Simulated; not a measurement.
`COB(C)O[SiH3]` + `C[CH](O)[SnH3]` → `COB(O)O[SiH3]` + `C[CH](C)[SnH3]`  (redistribution)

Isolated molecules relaxed with PBE0-D4/def2-TZVP; ΔE leaves out vibrations. CCSD(T)/CBS adds triple-zeta CCSD(T) − MP2 to the extrapolated MP2 energy (def2 sets, frozen cores). DFT in def2-TZVPP. B3LYP here is the variant with VWN-RPA as its local correlation; programs differ in this. Elements past krypton have def2 core potentials. For Sn outer-core shells are correlated without core-valence functions, which leaves a few kJ/mol of doubt a bond. Each species was taken in one conformer, which may not be the lowest.

`COB(C)O[SiH3]`:

```xyz
15

C    -1.731   -1.567   -0.934
O    -0.454   -1.613   -0.334
B     0.214   -0.503    0.065
C     1.629   -0.669    0.726
O    -0.365    0.729   -0.122
Si    0.132    2.257    0.224
H    -2.033   -0.546   -1.172
H    -1.705   -2.160   -1.851
H    -2.463   -2.009   -0.255
H     2.394   -0.131    0.156
H     1.643   -0.243    1.735
H     1.931   -1.715    0.795
H    -0.944    3.177   -0.215
H     0.362    2.417    1.684
H     1.390    2.577   -0.502
```

`C[CH](O)[SnH3]`:

Cartesian coordinates in Å:
```
C 1.355 -0.515 -0.127
C 0.285 0.480 0.267
O 0.062 0.501 1.668
Sn -1.647 0.019 -0.605
H 1.515 -0.516 -1.209
H 2.314 -0.261 0.344
H 1.090 -1.529 0.184
H 0.567 1.480 -0.090
H 0.901 0.676 2.108
H -2.109 -1.554 -0.127
H -1.519 0.066 -2.313
H -2.815 1.154 -0.099
```

`COB(O)O[SiH3]`:

Z-matrix (Å, degrees):
```
C
O 1 1.406
H 1 1.096 2 111.6
H 1 1.096 2 111.6 3 122.5
H 1 1.090 2 108.1 3 -118.8
B 2 1.371 1 121.7 3 -61.8
O 6 1.359 2 117.9 1 179.8
O 6 1.364 2 124.3 1 -0.2
Si 7 1.648 6 130.3 2 -0.2
H 8 0.958 6 114.5 2 0.2
H 9 1.485 7 110.8 6 -60.9
H 9 1.482 7 106.6 6 179.9
H 9 1.485 7 110.9 6 60.8
```

`C[CH](C)[SnH3]`:

Cartesian coordinates in Å:
```
C -1.118 -1.089 0.156
C -0.383 0.240 0.252
C 0.575 0.273 1.433
Sn 0.658 0.676 -1.593
H -1.840 -1.105 -0.664
H -1.665 -1.296 1.083
H -0.423 -1.920 0.002
H -1.116 1.045 0.365
H 0.041 0.077 2.370
H 1.352 -0.493 1.340
H 1.075 1.240 1.535
H 1.844 -0.530 -1.861
H 1.432 2.200 -1.504
H -0.431 0.682 -2.914
```

```json
{"level": "B3LYP-D4", "ΔE (eV)": "-1.54"}
{"level": "PBE", "ΔE (eV)": "-1.48"}
{"level": "B3LYP", "ΔE (eV)": "-1.53"}
{"level": "HF/def2-QZVPP", "ΔE (eV)": "-1.68"}
```

Problem. What does CCSD(T)/CBS give? (An estimate is asked.)

Solution. The program gave: -1.63 eV. The listed levels differ from it by 0.09, 0.15, 0.10, -0.05 eV.

Largest T1 diagnostic among the species: 0.012.

From PBE to PBE0 (25 % exact exchange), in def2-TZVPP and without D4, ΔE moves by −0.07 eV.

CCSD(T)/CBS has its own doubt, a few kJ/mol and more with outer-core shells, so smaller differences from it don't rank the levels.

Wall-clock times of runs on species here (12 to 15 atoms): PBE0-D4/def2-TZVPP single point (4 runs), 2.2 to 17 s each on 2 to 4 threads, plus one NVIDIA H100 GPU for 2 of the runs; B3LYP-D4/def2-TZVPP single point (4 runs), 2.6 to 20 s each on 2 to 4 threads, plus one NVIDIA H100 GPU for 2 of the runs; PBE0-D4/def2-TZVP relaxation (4 runs), 15 s to 2 min each on 2 to 4 threads, plus one NVIDIA H100 GPU for 2 of the runs; MP2/def2-QZVPP single point (4 runs), 3.4 to 26 s each on 2 to 4 threads, plus one NVIDIA H100 GPU for 2 of the runs; CCSD(T)/def2-TZVPP single point (4 runs), 4.7 s to 4.6 min each on 2 to 4 threads, plus one NVIDIA H100 GPU for 2 of the runs; PBE0-D4/def2-TZVP vibrational analysis, 3.1 min on 4 threads. They ran on AMD EPYC 7R13 or Arm Neoverse V2. The hosts and some GPUs were shared, so the times are rough. The program was a development build.
